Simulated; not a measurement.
Reactions of C2H2ClFSi (`C#C[SiH](F)Cl`).

Gas-phase electronic energies from the program, PBE0-D4/def2-TZVP geometries. CCSD(T)/CBS adds triple-zeta CCSD(T) − MP2 to the extrapolated MP2 energy (def2 sets, frozen cores). This one scheme is used for every species, atoms too. Open shells (•) are unrestricted, without spin–orbit coupling. Spin–orbit coupling would lower the free atoms: a little for Cl, F. Each species was taken in one conformer, which may not be the lowest.

(1) Order these by ΔE at CCSD(T)/CBS, lowest first. (Best estimate.)
A. `C#C[SiH](F)Cl` → F• + `C#C[SiH]Cl`•
B. `C#C[SiH](F)Cl` → Cl• + `C#C[SiH]F`•
C. `C#C[SiH](F)Cl` + CH₃SH → `CS[SiH](F)Cl` + `C#C`
D. `C#C[SiH](F)Cl` + `C=NB(C)[SiH3]` → `C#C[SiH]([SiH3])Cl` + `C=NB(C)F`
E. `C#C[SiH](F)Cl` + SiH₄ → `C#C[SiH]([SiH3])Cl` + H–F
F. `C#C[SiH](F)Cl` + `C[SiH2]C(F)Cl` → `C#C[SiH](F)F` + `C[SiH2]C(Cl)Cl`
G. `C#C[SiH](F)Cl` + H₂ → `C#C[SiH2]F` + HCl
H. `C#C[SiH](F)Cl` + H–F → `C#C[SiH](F)F` + HCl

Largest T1 diagnostic: 0.024, for `C#C[SiH]Cl`•.

Results:

(1) F (-75.6 kJ/mol), H (-48.0 kJ/mol), C (-27.4 kJ/mol), D (+15.2 kJ/mol), G (+84.7 kJ/mol), E (+140.9 kJ/mol), B (+493.8 kJ/mol), A (+664.6 kJ/mol).

Wall-clock times of runs on species here (2 to 13 atoms): PBE0-D4/def2-TZVP relaxation (17 runs), 0.15 to 80 s each; PBE0-D4/def2-TZVP vibrational analysis (13 runs), 0.15 s to 4.4 min each. They ran on 2 to 4 threads of various AMD EPYC, Arm Neoverse and Intel Xeon processors (where recorded). Some hosts were shared with other jobs. The program was a development build.
